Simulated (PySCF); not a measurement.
Match each property card to its molecule.

Structures:
1. `COC[Si](C)([SiH3])[SiH3]`
2. `C#C[SiH2]O[Si@](C)([SiH3])NC`
3. `CC(=O)N[Si@@H]1NC[Si@H](O)N1`

Card P (geometry GFN2-xTB):
* Rotational constants A, B, C: 1.160, 0.627, 0.574 GHz
* Point group: C1
* Dipole moment (PBE0/pcSseg-1): 1.41 D
* HOMO energy (PBE0/pcSseg-1): -6.54 eV
* Isotropic shieldings of nuclei other than C and H, by class (GIAO PBE0/pcSseg-1): 230 (1 N), 281 (1 O), 349 (1 Si), 408 (1 Si), 484 (1 Si) ppm

Card Q (geometry GFN2-xTB):
* Rotational constants A, B, C: 1.261, 1.012, 0.790 GHz
* Isotropic shieldings of nuclei other than C and H, by class (GIAO PBE0/pcSseg-1): 321 (1 O), 395 (1 Si), 459 (2 Si) ppm
* Dipole moment (PBE0/pcSseg-1): 2.04 D
* 13C chemical shifts (computed TMS as zero) by class (GIAO PBE0/pcSseg-1): 70.6 (1 C), 65.6 (1 C), -4.6 (1 C) ppm
* HOMO energy (PBE0/pcSseg-1): -7.58 eV

Card R (geometry GFN2-xTB):
* Rotational constants A, B, C: 2.734, 0.495, 0.458 GHz
* Point group: C1
* HOMO energy (PBE0/pcSseg-1): -6.60 eV
* 13C chemical shifts (computed TMS as zero) by class (GIAO PBE0/pcSseg-1): 180.0 (1 C), 31.3 (1 C), 23.8 (1 C) ppm

Each SMILES stands for a single optimised conformer of the isolated species, non-relativistic unless stated. Electronic properties by PySCF. NMR classes are plain means over equivalent atoms (diastereotopic ones count apart unless rotation or inversion swaps them), as if these changed places fast.

Which card belongs to which structure?

P = 2, Q = 1, R = 3. What ties each card to its structure:
- 1 (card Q), C3H14OSi3, monoisotopic mass 150.0 u, 7 heavy atoms: 3 C in 3 classes; the least shielded carbon (70.6 ppm) is an sp3 carbon bound to oxygen; an asymmetric top with C = 0.790 GHz, the highest such constant on the cards; dipole 2.04 D.
- 2 (card P), C4H13NOSi3, monoisotopic mass 175.0 u, 9 heavy atoms: an asymmetric top with C = 0.574 GHz; dipole 1.41 D.
- 3 (card R), C3H11N3O2Si2, monoisotopic mass 177.0 u, 10 heavy atoms: 3 C in 3 classes; the least shielded carbon (180.0 ppm) is an amide carbonyl carbon; an asymmetric top with C = 0.458 GHz, the lowest such constant on the cards.

Cost: 3 timed runs behind this (PBE0/pcSseg-1 NMR shielding; inputs of 21 to 22 atoms) took 37 s to 1.9 min of wall time each, on one thread of Arm Neoverse N1 or Arm Neoverse V1. The hosts were shared with other jobs.
